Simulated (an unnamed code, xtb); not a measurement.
**C3H9AlOS: which of two structures lies lower**

Structure X: a singlet given by its coordinates. Structure Y: a singlet given by its coordinates. Both are isolated molecules in the gas phase, relaxed with r2SCAN-D4/def2-SVP.

X (Å):

```xyz
15

C    -1.1607   -2.0635    2.0771
C    -2.0541    0.1709    1.3906
C    -0.7057    0.2231   -1.8240
Al   -0.5768    0.3117    0.1190
O    -1.4929   -1.1779    1.0170
S     1.3418    0.7247    1.1551
H    -2.0728   -2.3241    2.6382
H    -0.7314   -2.9702    1.6278
H    -0.4186   -1.6056    2.7543
H    -3.1362    0.1612    1.1961
H    -1.8529    0.3563    2.4583
H     0.1049   -0.3777   -2.2708
H    -0.6453    1.2261   -2.2801
H    -1.6622   -0.2240   -2.1428
H     2.1154    0.4259    0.0876
```

Close contacts (Å): C1–O5 1.42, C2–Al4 1.95, C2–O5 1.51, C3–Al4 1.95, Al4–O5 1.97, Al4–S6 2.22, C1–H7 1.10, C1–H8 1.10, C1–H9 1.10, C2–H10 1.10, C2–H11 1.10, C3–H12 1.10, C3–H13 1.10, C3–H14 1.10, S6–H15 1.35.

Y (Å):

```json
{"atom": "C", "x (Å)": "2.1896", "y (Å)": "0.7291", "z (Å)": "1.9501"}
{"atom": "C", "x (Å)": "0.2209", "y (Å)": "-1.1557", "z (Å)": "-0.7825"}
{"atom": "C", "x (Å)": "-2.1631", "y (Å)": "0.4270", "z (Å)": "1.1168"}
{"atom": "Al", "x (Å)": "-0.3131", "y (Å)": "-0.0397", "z (Å)": "0.7238"}
{"atom": "O", "x (Å)": "0.8060", "y (Å)": "0.5892", "z (Å)": "1.8592"}
{"atom": "S", "x (Å)": "-1.8431", "y (Å)": "2.0004", "z (Å)": "0.1337"}
{"atom": "H", "x (Å)": "2.5578", "y (Å)": "0.3525", "z (Å)": "2.9227"}
{"atom": "H", "x (Å)": "2.4882", "y (Å)": "1.7928", "z (Å)": "1.8787"}
{"atom": "H", "x (Å)": "2.7356", "y (Å)": "0.1800", "z (Å)": "1.1563"}
{"atom": "H", "x (Å)": "-0.5540", "y (Å)": "-1.1805", "z (Å)": "-1.5668"}
{"atom": "H", "x (Å)": "0.3955", "y (Å)": "-2.1999", "z (Å)": "-0.4690"}
{"atom": "H", "x (Å)": "1.1546", "y (Å)": "-0.8052", "z (Å)": "-1.2535"}
{"atom": "H", "x (Å)": "-2.9358", "y (Å)": "-0.0969", "z (Å)": "0.5329"}
{"atom": "H", "x (Å)": "-2.5727", "y (Å)": "0.6857", "z (Å)": "2.1029"}
{"atom": "H", "x (Å)": "-1.1113", "y (Å)": "2.6242", "z (Å)": "1.0875"}
```

Close contacts (Å): C1–O5 1.39, C2–Al4 1.95, C3–Al4 1.95, C3–S6 1.88, Al4–O5 1.71, Al4–S6 2.62, C1–H7 1.11, C1–H8 1.11, C1–H9 1.11, C2–H10 1.10, C2–H11 1.10, C2–H12 1.10, C3–H13 1.10, C3–H14 1.10, S6–H15 1.35.

**Question.** Estimate E(Y) − E(X) at the level CCSD(T)/def2-SVP + ΔMP2/def2-TZVPP.

**Answer.** Calculated at CCSD(T)/def2-SVP + ΔMP2/def2-TZVPP: E(Y) − E(X) = −48.5 kJ/mol, so structure Y lies lower.

The same difference at several levels:

| level | geometry | E(Y) − E(X) (kJ/mol) | departure from the last row (kJ/mol) | job, with rough time for the two |
| --- | --- | --- | --- | --- |
| r2SCAN-D4/def2-SVP | r2SCAN-D4/def2-SVP | −40.9 | +7.6 | optimisation, 5.2 min |
| HF/def2-SVP | r2SCAN-D4/def2-SVP | −37.5 | +11.0 | part of the CCSD(T) run |
| MP2/def2-SVP | r2SCAN-D4/def2-SVP | −42.7 | +5.8 | part of the CCSD(T) run |
| CCSD(T)/def2-SVP | r2SCAN-D4/def2-SVP | −39.2 | +9.3 | single point |
| CCSD(T)/def2-SVP + ΔMP2/def2-TZVPP | r2SCAN-D4/def2-SVP | −48.5 |  | single point, 2.6 min |

None of the levels shown reverses the order. The largest departure from CCSD(T)/def2-SVP + ΔMP2/def2-TZVPP is that of HF/def2-SVP, 11.0 kJ/mol. Levels run at GFN2-xTB geometries aren't shown. The last row adds to CCSD(T) the change of the MP2 difference between the two basis sets, here −9.3 kJ/mol.

With thermal terms from frequencies at re-optimised GFN2-xTB minima (ideal gas, soft modes damped towards free rotors, one conformer each, 298.15 K, 1 atm): the zero-point term adds 0.0 kJ/mol; ΔH is −48.1 and ΔG −49.6 kJ/mol.

The correlated steps freeze 14 core orbitals. Programs: unnamed code, xtb 6.7.1; the last row on 2 threads of Intel(R) Xeon(R) Processor @ 2.50GHz (Skylake/Cascade Lake) on a shared host.

Wall time of the runs with 15 atoms in the input: unnamed code (10 runs), 0.71 s to 2.8 min each. They ran on 2 threads of Intel Xeon at 2.5 GHz (Skylake/Cascade Lake). The times give a sense of scale. The machines were shared, so the times are rough. The unnamed code was a development build.
